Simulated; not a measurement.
Consider the ligand exchange at the Si–N bond: `C=CCN[SiH3]` + `CC(=N)O` → `C/C(O)=N\[SiH3]` + `C=CCN`.

Gas-phase electronic energies from the program, PBE0-D4/def2-TZVP geometries. CBS: MP2 limit from def2 TZ/QZ plus the TZ coupled-cluster correction, frozen cores. Functionals use def2-TZVPP. B3LYP here is the variant with VWN-RPA as its local correlation; programs differ in this. Each species was taken in one conformer, which may not be the lowest.

```csv
species,B3LYP-D4 energy (Eh)
`C=CCN[SiH3]`,-464.08792
`CC(=N)O`,-209.30053
`C/C(O)=N\[SiH3]`,-500.04998
`C=CCN`,-173.33641
```

Work out ΔE.

ΔE = (-500.04998) + (-173.33641) − (-464.08792) − (-209.30053) = 0.00206 Eh = +5.4 kJ/mol. CCSD(T)/CBS gives +7.1 kJ/mol.

Largest T1 diagnostic among the species: 0.013.

Wall times of runs on species here: CCSD(T)/def2-TZVPP single point (4 runs), 61 s to 5.4 min each. They ran on 2 to 4 threads of Arm Neoverse V1 (where recorded). Some shared hosts; development build.
